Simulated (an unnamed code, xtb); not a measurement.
PBE against PBE0 for Si(Ph)(OMe)3, multiplicity 1. Each level is taken at its own relaxed geometries (xtb for GFN2-xTB; the unnamed code for the rest; where no basis is named, def2-SVP; DFT functionals carry a dispersion term only where D3 is named).

The structure compared is the lowest at PBE0 among those that both levels reach and that pass the checks made (modes over 15 cm⁻¹, clear bonding, no singlet with degenerate open orbitals and, where defined, T1 under 0.022 for singlets or 0.03 for open shells and <S²> within 0.1 of the pure value). Its geometry at PBE0:

```xyz
27

C     -1.1083     2.0446     2.0456
O     -1.5836     1.0674     1.1630
Si    -0.7944     0.4536    -0.1499
O     -1.9093    -0.4041    -1.0081
C     -3.2341    -0.0100    -1.2542
O     -0.2071     1.7840    -0.9478
C      0.5137     1.7740    -2.1490
C      0.5904    -0.7236     0.2449
C      0.3998    -2.1134     0.1971
C      1.4350    -2.9881     0.5222
C      2.6807    -2.4866     0.8998
C      2.8906    -1.1088     0.9472
C      1.8538    -0.2363     0.6190
H     -0.7357     2.9342     1.5090
H     -1.9321     2.3573     2.7057
H     -0.2929     1.6570     2.6834
H     -3.7171     0.3825    -0.3438
H     -3.8035    -0.8844    -1.6048
H     -3.2860     0.7683    -2.0358
H     -0.0889     1.3793    -2.9861
H      0.8055     2.8064    -2.3964
H      1.4334     1.1656    -2.0771
H     -0.5734    -2.5081    -0.1061
H      1.2707    -4.0679     0.4791
H      3.4926    -3.1726     1.1549
H      3.8672    -0.7131     1.2378
H      2.0331     0.8431     0.6506
```
Charge 0, spin multiplicity 1.

| quantity | GFN2-xTB | PBE | PBE0 | PBE − PBE0 |
|---|---|---|---|---|
| CO[Si](OC)(OC)c1ccccc1 (C1) above CO[Si](OC)(OC)c1ccccc1 (C1) [another conformation, C–O–Si–O torsions 26/57/59/63/93/175° against 42/47/62/73/168/178°] (kcal/mol) | - | 0.5 | 0.5 | 0.0 |
| mean C–C bond (Å) | 1.387 | 1.408 | 1.398 | +0.010 |
| mean C–H bond (Å) | 1.087 | 1.108 | 1.100 | +0.009 |
| mean C–Si bond (Å) | 1.888 | 1.870 | 1.860 | +0.010 |
| mean O–C bond (Å) | 1.403 | 1.416 | 1.402 | +0.014 |
| mean O–Si bond (Å) | 1.629 | 1.670 | 1.652 | +0.018 |
| highest mode (cm⁻¹) | 3100 | 3132 | 3225 | -94 |
| harmonic zero-point energy (kcal/mol) | 133.37 | 133.65 | 138.41 | -4.76 |

A dash: that level gave no like point that passes the checks.

Energy differences are electronic, without zero-point terms. The ab initio and DFT runs are restricted. PBE started from a stationary point reached with GFN2-xTB; PBE0 started from a stationary point reached with GFN2-xTB. Only some starts were tried; other isomers or loose complexes may lie lower. Modes are matched by rank, not by symmetry. 

PBE0 is itself an approximate functional, so these are differences between two approximations. Differences are taken before rounding.
Bonds are judged by distance (1.2 times the sum of covalent radii, 1.32 for bridging hydrogen, 1.5 where pieces are held stiffly; atoms across a flat four-ring of two O, N, S or halogen bridges, and doubly bridged s-block atoms, are not joined).
